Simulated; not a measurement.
Reactions of C$_{2}$H$_{8}$SSi (`CC([SiH3])S`).

Program: an electronic-structure code. Geometries: PBE0-D4/def2-TZVP. ΔE: electronic, gas phase. CCSD(T)/CBS adds triple-zeta CCSD(T) − MP2 to the extrapolated MP2 energy (def2 sets, frozen cores). This one scheme is used for every species, atoms too. For atomizations the MP2-based limit and the directly extrapolated one differ by several kJ/mol either way, and by 10 to 25 for some Ge, Se and Sn compounds, so smaller differences from it don't rank the levels. Functionals use def2-TZVPP. Open shells (•) are unrestricted, without spin–orbit coupling. Spin–orbit coupling would lower the free atoms: a little for C, S, Si. Bonds to Se are less sure, by a few kJ/mol each and by 10 to 20 or more in all where they break to atoms, as the def2 sets lack core-valence functions. Scalar relativity is left out up to krypton. Each species was taken in one conformer, which may not be the lowest.

| reaction | B2PLYP (kJ/mol) | CCSD/CBS(def2) (kJ/mol) |
| --- | --- | --- |
| `CC([SiH3])S` → `[SiH3]CCS` | 0 | 1 |
| `CC([SiH3])S` → `[CH2]` (triplet) + `[SiH3]CS` | 425 | 425 |
| `CC([SiH3])S` → `CCS` + `[SiH2]` | 220 | 222 |
| `CC([SiH3])S` → 2 C• + 8 H• + S• + Si• | 4039 | 4050 |
| `CC([SiH3])S` + `OC[SiH2]O` → `OC[SiH2]O[SiH3]` + `CCS` | -123 | -122 |
| `CC([SiH3])S` + NH₃ → `NC([SiH3])S` + CH₄ | 27 | 32 |
| `CC([SiH3])S` + `C=C([SeH])BF` → `C=C([SeH])B[SiH3]` + `CC(F)S` | 230 | 232 |
| `CC([SiH3])S` + `CCC(C)C` → `CC(C)[SiH3]` + `CCC(C)S` | 2 | 2 |

**Question.** Give the CCSD(T)/CBS values in the same order. (Estimate.)

**Answer.** The calculation gave: 2, 437, 229, 4098, -117, 32, 231, 2 kJ/mol.

Largest T1 diagnostic: 0.014, for `[SiH2]`.

Wall-clock times of runs on species here (3 to 17 atoms): PBE0-D4/def2-TZVPP single point (17 runs), 0.25 to 21 s each on 2 to 4 threads, plus one NVIDIA H100 GPU for one of the runs; PBE0-D4/def2-TZVP vibrational analysis (14 runs), 0.9 s to 4.6 min each on 2 to 4 threads. They ran on various AMD EPYC, Arm Neoverse and Intel Xeon processors (where recorded). Some hosts and some GPUs were shared, so the times are rough. The program was a development build.
